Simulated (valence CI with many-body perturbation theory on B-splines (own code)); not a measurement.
## Questions on Es⁸⁴⁺

Calculated by valence CI with perturbative core correlation (CI+MBPT): five valence electrons over a frozen Dirac-Fock core [Ne], radial functions for each j: 9 s, 9 p, 8 d, 6 f, 3 g, 1 h, with the one-electron correlation potential Σ1 (screened to all orders), the two-electron term Σ2, the three-electron term Σ3, Breit, model QED; selected single and double excitations, second order for the rest (own B-spline code, finite nucleus).

No measured spectrum was set against this ion. As an estimate, large intervals hold to a few tenths of a per cent, small ones and those within an open d or f shell to about a per cent. Among the levels kept, up to 620 cm⁻¹ of a level comes from second order outside the variational space, and about a tenth of that is noise between levels of different J, which matters for small intervals.

Levels are named by their leading jj configuration (3d3/2^4 stands for four electrons in 3d with j = 3/2), which in mixed levels can hold well under half, so a name can repeat and another be missing.

Rates and lifetimes use the calculated energies. Strong lines usually hold to 10 to 20 %, long lifetimes can be off by a factor of two.

Task: What is the ground level?

Result: (3s^2 3p1/2^2 3p3/2) J=3/2, composition 49 % 3s2.3p3 2P° + 28 % 3s2.3p3 2D° + 23 % 3s2.3p3 4S°, g = 1.314.

Task: How well does LS coupling describe the low levels?

Result: Among the lowest 20 levels the leading LS term, summed over configurations, holds 49 % on average. For single configurations the figures are 46 % in LS and 90 % in jj coupling. Terms mix most in the J = 7/2 level at 156.35 Ry, where the leading one holds 28 %.

Task: What is the ionisation energy?

Result: 12109 eV; NIST lists 12110 ± 200 eV (theoretical).

Task: What are the static dipole polarisabilities of the lowest levels?

Result: (3s^2 3p1/2^2 3p3/2) J=3/2 0.000552 (tensor 3.3e-05) bohr³, of which the core gives 1.13e-05.

Task: Name the longest-lived excited levels whose lifetime is computed, and their main decay.

Result: (3s^2 3p1/2 3p3/2 3d5/2) J=9/2 at 158.12 Ry lives 716 ps, mostly by E2 to (3s^2 3p1/2^2 3d5/2) J=5/2; (3s^2 3p1/2 3p3/2 3d3/2) J=7/2 at 135.20 Ry lives 144 ps, mostly by E1 to (3s^2 3p1/2 3p3/2^2) J=5/2.

Cost: the run behind this took 2.6 min of wall time on one thread of Arm Neoverse V2. The host was shared with other jobs, which can slow a run.
